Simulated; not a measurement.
The numbers below are computed, except where a source is named.
Correlation energies from several functionals, in hartree. Species: Ac3+ [Rn]; I2+ [Kr] 4d10 5s2 5p3; Mo [Kr] 4d5 5s1; Fr54+ [Ar] 3d10 4s2 4p3; Es37+ [Kr] 4d10 4f14 5s2. Level of theory: non-relativistic Kohn-Sham, exchange-only PBE, spin-polarised, spherical densities, point nucleus (a radial shooting solver on a logarithmic mesh with Libxc functionals). Every spin shell is full or empty, so the densities are truly spherical. Functionals are evaluated on that one density, not self-consistently.

functional,Ac3+,I2+,Mo,Fr54+,Es37+
PW92,-9.1850,-4.9519,-3.8119,-4.2282,-7.7033
Chachiyo,-9.0895,-4.8869,-3.7561,-4.1951,-7.6510
PBEsol,-6.0637,-3.1234,-2.3656,-2.1984,-4.7245
LYP,-4.7388,-2.6041,-1.9974,-1.8692,-3.6438
OP (B88),-4.6582,-2.5251,-1.9276,-1.8104,-3.6115
revTPSS,-5.4643,-2.7928,-2.1019,-1.9150,-4.2277
r2SCAN,-5.4677,-2.7743,-2.1018,-1.9469,-4.2272
B95,-6.7817,-3.3822,-2.5012,-2.8108,-5.6395
Tao-Mo,-5.3075,-2.6682,-1.9947,-1.8361,-4.1249

Run times: 5 timed runs behind this took 0.22 to 0.42 s of wall time each (median 0.32 s), on one thread (processor not recorded).
